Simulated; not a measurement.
All-electron atom: Ce4+ in [Kr] 4d10 5s1 5p6 4f1 (not the ground configuration).

Calculated with a radial shooting solver on a logarithmic mesh with Libxc functionals: scalar-relativistic Kohn-Sham, SCAN, spin-polarised, spherical densities, finite nucleus; open shells are filled with parallel spins first (spin-orbit coupling, left out, can overturn this in heavy ions); meta-GGA in the generalised Kohn-Sham scheme; Fermi nuclear charge, rms radius 4.8771 fm.

Energy parts (Ry):
total: -17715.4032
kinetic: 18776.3459
electron-nucleus: -42753.1199
Hartree: 6679.6336
exchange-correlation: -418.2628

Orbitals (lengths in bohr, moments of r in powers of bohr; <r^-3> diverges for s and p1/2; r(90%) holds 90 % of the orbital's charge):
| orbital | occ. | eigenvalue (Ry) | r(90%) | <1/r> | <r^-3> |
|---|---|---|---|---|---|
| 1s up | 1 | -2967.324 | 0.0443 | 63.34 | - |
| 1s down | 1 | -2967.314 | 0.0443 | 63.34 | - |
| 2s up | 1 | -479.0461 | 0.163 | 14.62 | - |
| 2s down | 1 | -479.0387 | 0.163 | 14.62 | - |
| 2p up | 3 | -429.0516 | 0.150 | 13.83 | 7975 |
| 2p down | 3 | -429.0433 | 0.150 | 13.83 | 7975 |
| 3s up | 1 | -106.0679 | 0.408 | 5.316 | - |
| 3s down | 1 | -106.0379 | 0.408 | 5.317 | - |
| 3p up | 3 | -90.04283 | 0.414 | 5.026 | 1601 |
| 3p down | 3 | -90.01009 | 0.414 | 5.027 | 1602 |
| 3d up | 5 | -67.33128 | 0.396 | 4.759 | 218.5 |
| 3d down | 5 | -67.30143 | 0.396 | 4.760 | 218.6 |
| 4s up | 1 | -24.02535 | 0.914 | 2.207 | - |
| 4s down | 1 | -23.93881 | 0.913 | 2.206 | - |
| 4p up | 3 | -18.76130 | 0.980 | 2.038 | 341.9 |
| 4p down | 3 | -18.67222 | 0.978 | 2.038 | 341.7 |
| 4d up | 5 | -11.17346 | 1.12 | 1.779 | 38.68 |
| 4d down | 5 | -11.07201 | 1.11 | 1.781 | 38.78 |
| 5s up | 1 | -5.84270 | 2.10 | 0.8952 | - |
| 5p up | 3 | -4.43587 | 2.37 | 0.7911 | 57.33 |
| 5p down | 3 | -4.30496 | 2.40 | 0.7766 | 54.58 |
| 4f up | 1 | -3.20681 | 1.69 | 1.268 | 4.597 |

The highest occupied level is 4f up at -43.631 eV. Summed over all electrons, <r^2> = 34.29 bohr^2, which gives a Langevin (diamagnetic) susceptibility term of -27.2 x 10^-6 cm^3/mol. The spin density at the nucleus is 183.2 e/bohr^3 (1s 0.7, 2s 0.1, 3s -1.4, 4s 1.5, 5s 182.2). The electron density at the nucleus is 3.974e+05 e/bohr^3 (large components only). The density falls to 0.001 e/bohr^3 at r = 3.32 bohr.

Empty levels of this run are not shown, since the potential may be unsettled where no density lies.

The calculation behind this took 0.25 s of wall time on one thread (processor not recorded).
